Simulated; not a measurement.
Results of a calculation; reference values are marked as such.
Neutral roentgenium inside a hard spherical wall (all orbitals vanish at R), configuration held at [Rn] 5f14 6d10 7s1 and not refilled when levels cross. Level of theory: scalar-relativistic Kohn-Sham, LDA (Slater exchange, VWN5 correlation), spin-polarised, spherical densities, finite nucleus; open shells are filled with parallel spins first (spin-orbit coupling, left out, can overturn this in heavy ions); Fermi nuclear charge, rms radius 6.05 fm (estimated from 0.836 A^(1/3) + 0.57 fm) (a radial shooting solver on a logarithmic mesh with Libxc functionals). Eigenvalues in eV for spin up, with the zero of energy where the potential of the charges vanishes at infinity; a dash marks a level that is unbound or too diffuse for the functional's potential to be trusted. A positive occupied level is held by the wall or, in an anion where self-interaction has pushed it up, behind a barrier. The pressure on the wall is -dE/dV.

R (bohr),E (hartree),kinetic (hartree),e(5f),e(6p),e(7s),e(6d),"e(7p, empty)","e(7d, empty)",pressure (GPa)
free,-45759.6033,60047.678,-63.308,-56.496,-8.848,-6.767,-1.029,-,0
20,-45759.6033,60047.678,-63.308,-56.496,-8.848,-6.767,-1.029,0.986,< 0.0001
15,-45759.6033,60047.678,-63.308,-56.496,-8.848,-6.767,-1.024,1.563,< 0.0001
12,-45759.6033,60047.678,-63.307,-56.496,-8.848,-6.766,-0.997,2.251,< 0.0001
10,-45759.6033,60047.679,-63.303,-56.492,-8.845,-6.763,-0.919,3.125,0.00137
8,-45759.6025,60047.687,-63.254,-56.445,-8.807,-6.720,-0.608,4.949,0.0430
7,-45759.5998,60047.714,-63.126,-56.320,-8.704,-6.610,-0.152,6.756,0.254
4,-45759.2212,60049.919,-57.292,-50.948,-3.061,-1.667,11.384,31.817,93.3
3.5,-45758.7035,60052.450,-52.658,-46.861,2.345,2.445,20.694,47.629,302
3,-45757.3608,60058.528,-44.309,-39.698,13.877,10.397,39.419,76.133,1110
2.5,-45753.4557,60075.353,-28.417,-26.065,41.272,27.362,80.727,132.56,4940

Cost: 11 timed runs behind this took 0.33 to 0.39 s of wall time each (median 0.36 s), on one thread (processor not recorded).
